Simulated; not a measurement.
The mercury ion Hg11+, 69 electrons, occupied as [Kr] 4d10 4f14 5s2 5p5 5d2 (not the ground configuration). All-electron calculation, scalar-relativistic Kohn-Sham, r2SCAN, spin-polarised, spherical densities, finite nucleus; open shells are filled with parallel spins first (spin-orbit coupling, left out, can overturn this in heavy ions); meta-GGA in the generalised Kohn-Sham scheme; Fermi nuclear charge, rms radius 5.4648 fm. Program: a radial shooting solver on a logarithmic mesh with Libxc functionals.

Normalised radial functions P(r) = r R(r), r in bohr:

```
   r/bohr * 5s up, o 5d down (the largest magnitude, 1.3, reaches the edge; | marks zero, & curves that meet)
0.0008225                             o *
 0.001088                             o *
 0.001429                             o *
 0.001875                             o  *
 0.002461                             o  *
 0.003256                             o   *
 0.004274                             o   *
  0.00561                             o    *
 0.007423                             o    *
 0.009744                             o   *
  0.01279                             o  *
  0.01679                             o*
  0.02221                            *|o
  0.02916                        *    | o
  0.03827                      *      |  o
  0.05063                      *      |   o
  0.06646                         *   |     o
  0.08724                             |  *    o
   0.1145                             |       o*
   0.1515                             |    o    *
   0.1989                            o|*
    0.261                  * o        |
   0.3454              * o            |
   0.4533                      o    * |
    0.595                             |    o           *
    0.781                             |                 o        *
    1.033                             |                     *o
    1.356                             |          *      o
     1.78                             |  *     o
    2.356                             *  o
    3.092                             &
```

5s up: eigenvalue -312.08 eV, 4 radial nodes at r = 0.0194, 0.0782, 0.202, 0.468 bohr, <r> = 0.868 bohr, 90 % of the charge inside 1.23 bohr. 5d down (empty): eigenvalue -179.25 eV, 2 radial nodes at r = 0.189, 0.538 bohr, <r> = 1.12 bohr, 90 % of the charge inside 1.60 bohr.

Run time: the calculation behind this needed 0.25 s of wall time on one thread (processor not recorded).
